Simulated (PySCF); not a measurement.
Constitutional and geometric isomers with formula C2H8OSi. All species are isolated molecules in the gas phase. One relaxed conformer stands for each flexible species; it need not be the lowest. Strings in code marks are SMILES.

The four lowest singlet excitations (Tamm–Dancoff). Method: r2SCAN-D4/def2-TZVP in PySCF. Excitations are Tamm–Dancoff values on a coarser integration grid. The basis has no diffuse functions, so Rydberg states are missing or too high.

| state | energy (eV) | wavelength (nm) | oscillator strength |
|---|---|---|---|
| S1 | 7.16 | 173 | 0.017 |
| S2 | 7.65 | 162 | 0.018 |
| S3 | 8.06 | 154 | 0.001 |
| S4 | 8.16 | 152 | 0.032 |

Which member gives these states?
(A) `OCC[SiH3]` (H–O–C–C torsion -62°, O–C–C–Si torsion -49°)
(B) `C[SiH2]CO` (C–Si–C–O torsion 173°, Si–C–O–H torsion -54°)
(C) `C[SiH](C)O` (C–Si–O–H torsion 68°)

A, `OCC[SiH3]` (H–O–C–C torsion -62°, O–C–C–Si torsion -49°)
